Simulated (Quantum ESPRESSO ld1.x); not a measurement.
Species: Lr71+. Configuration: [Ar] 3d10 4s2 4p2.

Calculated with ld1.x of Quantum ESPRESSO 7.5: scalar-relativistic Kohn-Sham, LDA (Slater exchange, Perdew-Wang correlation), spin-polarised, spherical densities, point nucleus; open shells are filled with parallel spins first.

Energy parts (eV):
part                      energy
total                  -892814.9
kinetic                1148093.0
electron-nucleus      -2160554.5
Hartree                 129724.0
exchange-correlation    -10077.4

Orbitals (lengths in bohr, moments of r in powers of bohr; <r^-3> diverges for s and p1/2):
orbital  occ.  eigenvalue (eV)  <r^-3>       <r^4>      <r>
1s up       1          -159069       -   1.033e-07  0.01138
1s down     1          -159065       -   1.033e-07  0.01138
2s up       1         -34941.5       -  0.00001321  0.04771
2s down     1         -34939.0       -  0.00001321  0.04771
2p up       3         -28586.9   78560  0.00001386  0.04623
2p down     3         -28583.7   78550  0.00001386  0.04623
3s up       1         -12415.3       -   0.0004364   0.1220
3s down     1         -12411.8       -   0.0004359   0.1220
3p up       3         -10670.8   20870   0.0005617   0.1282
3p down     3         -10666.9   20870   0.0005606   0.1282
3d up       5         -9494.05    2070   0.0004237   0.1167
3d down     5         -9490.47    2071   0.0004227   0.1167
4s up       1         -6112.36       -    0.005958   0.2412
4s down     1         -6097.02       -    0.005951   0.2411
4p up       2         -5459.95    7639    0.007769   0.2563
4p down     0         -5444.09    7649    0.007772   0.2562

The highest occupied level is 4p up at -5459.9 eV. Spin moment in Bohr magnetons: 2. For comparison, the ionisation energy in NIST's Atomic Spectra Database is 5920 eV (theoretical). In exact Kohn-Sham theory the highest level is minus the ionisation energy, but local and semilocal functionals leave it too shallow, through self-interaction and a potential that decays too fast; potentials with the right tail come closer. Summed over all electrons, <r^2> = 0.6082 bohr^2, which gives a Langevin (diamagnetic) susceptibility term of -0.482 x 10^-6 cm^3/mol. The density falls to 0.001 e/bohr^3 at r = 0.65 bohr.

Beside tabulated values, note that scalar-relativistic runs lack spin-orbit coupling.

Run time: the calculation behind this took 1.7 s (wall time) on one thread (processor not recorded).
